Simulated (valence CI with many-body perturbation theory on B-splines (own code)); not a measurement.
Values are calculated unless marked as measured or tabulated.
# Basis-set convergence for Hs⁶⁸⁺

Level of theory: relativistic CI+MBPT: four valence electrons over a frozen Dirac-Fock core [Kr], a basis of 7 s, 7 p, 8 d, 6 f, 4 g, 1 h functions for each j, with the one-electron correlation potential Σ1 (screened to all orders), the two-electron term Σ2, the three-electron term Σ3, Breit, model QED; selected single and double excitations, second order for the rest, scaled by the run's own slope (own B-spline code, finite nucleus).

The last digits are not significant, and no measured levels were compared; by estimate large intervals hold to a few tenths of a per cent, small ones and those within an open d or f shell to about a per cent. The list stops below the first excitations out of the core. Only levels of the ground parity were solved; by the run's estimate the other parity begins above the list, which can be wrong where configurations are misplaced.

The reference run has the lowest level (4d3/2^4) J=0 and an ionisation energy of 5024.50 eV. Its largest variational space holds 13917 state functions.

Levels are named by their leading jj configuration (3d3/2^4 stands for four electrons in 3d with j = 3/2), which in mixed levels can hold well under half, so a name can repeat and another be missing.

Changed runs:
A. basis 6 s, 6 p, 5 d, 5 f, 1 g
B. basis 5 s, 5 p, 4 d, 4 f

Excitation energies of the reference run in cm⁻¹, and shifts in cm⁻¹:

```json
{"Level": "(4d3/2^3 4d5/2) J=1", "Reference": "1015330", "A": "-268", "B": "-563"}
{"Level": "(4d3/2^3 4d5/2) J=4", "Reference": "1082490", "A": "-24", "B": "+241"}
{"Level": "(4d3/2^3 4d5/2) J=2", "Reference": "1104360", "A": "-75", "B": "+495"}
{"Level": "(4d3/2^3 4d5/2) J=3", "Reference": "1119090", "A": "-56", "B": "+544"}
{"Level": "Ionisation energy (eV)", "Reference": "5024.50", "A": "-0.07", "B": "-0.16"}
```

Cost: 3 timed runs behind this took 45 to 60 s of wall time each, on one thread of Arm Neoverse N1. The hosts were shared, so the times are rough.
